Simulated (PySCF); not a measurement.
All values below come from PBE-D3(BJ)/def2-TZVP // B3LYP-D3(BJ)/def2-TZVP run with PySCF. Gas-phase values, no solvent. One relaxed conformer stands for a flexible species; it need not be the lowest. 

Reference species (SMILES): `C#CCN` (neutral, multiplicity 1).

```yaml
LUMO: -0.28 eV
```

Changed species: `C=C=CN`.

Q: Give the shifts of the LUMO.

A: the LUMO decreases by 0.59 eV, to -0.87 eV.
